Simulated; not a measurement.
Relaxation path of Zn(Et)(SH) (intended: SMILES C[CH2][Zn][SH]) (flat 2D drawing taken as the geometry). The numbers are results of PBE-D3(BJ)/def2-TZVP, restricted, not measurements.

```xyz
10

Zn    -1.7739     0.8535     0.0000
C      0.1149     0.3206     0.0000
C      2.0037    -0.2124     0.0000
H      0.4105     1.3683     0.0000
H     -0.1807    -0.7269     0.0000
H      3.0510    -0.5079     0.0000
H      1.7078    -1.2612     0.0000
H      2.3001     0.8381     0.0000
S     -3.1799    -0.5158     0.0000
H     -4.4535    -0.1564     0.0000
```
Charge 0, spin multiplicity 1.

Energy above the end point at the optimiser's evaluations (trial steps that it rejected included):

```
evaluation | kcal/mol
        1 | ############################## 213.63
        6 | ################ 116.53
       10 | ################ 110.50
       15 | ########### 80.47
       20 | # 8.18
       24 |  1.56
       29 |  0.04
       33 |  0.04
       38 |  0.03
       43 |  0.02
       47 |  0.07
       52 |  0.00
```

Distances along the way (Å):

```csv
evaluation,C2–C3,Zn1–S9,S9–H10
1,1.96,1.96,1.32
11,3.09,2.17,1.36
21,1.53,2.21,1.36
31,1.53,2.19,1.36
41,1.53,2.19,1.36
52,1.53,2.19,1.36
```

Outcome: the intended bonds are there; minimum (C1). The run left the plane of its flat start without a push: numerical noise or an electronic solution of lower symmetry broke it.
